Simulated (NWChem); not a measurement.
CH6FInO; SMILES of its parts OC.[InH2][F]

```xyz
10

In     0.2243    -0.7180    -0.0057
H      0.9043    -0.6647    -1.5815
H      0.5311    -1.5001     1.4844
F     -1.7266    -0.1150    -0.0946
C      0.4155     2.6393    -0.2849
O     -0.0065     1.5517     0.5094
H      0.2925     2.4432    -1.3641
H      1.4801     2.8199    -0.0821
H     -0.1437     3.5514    -0.0213
H     -0.9548     1.3190     0.3287
```
Atoms are numbered in this order, from 1.

Program: NWChem. All runs use the structure optimised with PBE0/def2-SVP (def2 core potentials past Kr). No frequency run checked for a minimum.

For level Hartree-Fock/3-21G, non-relativistic:

- highest occupied level (eV) = -11.16
- orbital gap (eV) = 13.46
- dipole (D) = 3.09

Question: What are these values for level Hartree-Fock/STO-3G, non-relativistic?

Answer: 
| Item | Result |
|---|---|
| highest occupied level (eV) | -8.15 |
| orbital gap (eV) | 16.33 |
| dipole (D) | 2.42 |
